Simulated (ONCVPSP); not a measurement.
How hard is this Rb (Z = 37) ONCV potential?

ONCVPSP 4.0.1 input, shortened (lines: element, Z, core and valence counts, functional; n l f; lmax; l rc ep ncon nbas qcut; lloc lpopt rc5 dvloc0; l nproj debl; icmod fcfact rcfact), PBE, fully relativistic:

```
  Rb 37.00    6    4        4      upf
    1    0    2.00
    2    0    2.00
    2    1    6.00
    3    0    2.00
    3    1    6.00
    3    2   10.00
    4    0    2.00
    4    1    6.00
    5    0    0.50
    5    1    0.50
    3
    0    2.85    0.00    4    8    4.90
    1    2.40    0.00    4    7    5.30
    2    3.50    0.23    4    8    3.40
    3    3.05    0.38    5   10    3.20
    4    5    2.20    0.00
    0    2    2.20
    1    2    3.90
    2    2    1.30
    3    2    0.70
    3    4.00    1.60
```

Open shells are filled in proportion to 2j + 1.

Problem. For each optimised wave give the share of its norm inside rc, the residual kinetic energy above qcut (Ha) and the cutoffs (Ha) for errors of 10, 1, 0.1 and 0.01 mHa per electron.

Solution.

```tsv
wave	norm inside rc	residual KE	10 mHa	1 mHa	0.1 mHa	0.01 mHa
4s	0.985	1.5e-08	2.4	3.6	6.8	8.7
5s	0.082	2.8e-08	1.6	2.8	7.1	9.1
4p j=3/2	0.850	1.8e-07	4.9	6.6	8.1	9.2
5p j=3/2	0.017	8.9e-08	2.3	4.4	6.2	7.4
4p j=1/2	0.864	8.2e-08	5.2	7.0	8.6	10.0
5p j=1/2	0.017	8.1e-08	2.4	4.6	6.4	7.9
d projector 1 j=5/2	0.317	1.0e-04	3.5	4.8	6.0	18.0
d projector 2 j=5/2	0.246	5.8e-03	5.4	10.3	23.9	27.1
d projector 1 j=3/2	0.526	7.3e-05	3.3	4.6	5.8	16.0
d projector 2 j=3/2	0.246	6.0e-03	5.4	11.7	23.7	27.5
f projector 1 j=7/2	0.136	5.5e-04	2.2	4.5	12.5	41.2
f projector 2 j=7/2	0.413	2.0e-02	5.7	8.9	20.5	40.3
f projector 1 j=5/2	0.136	5.5e-04	2.2	4.5	12.6	41.2
f projector 2 j=5/2	0.413	2.0e-02	5.7	8.9	20.5	40.3
```

The occupied waves need 7.0 Ha and 8.6 Ha for 1 and 0.1 mHa.

The ONCVPSP run behind this needed 8.3 s of wall time on one thread (processor not recorded).
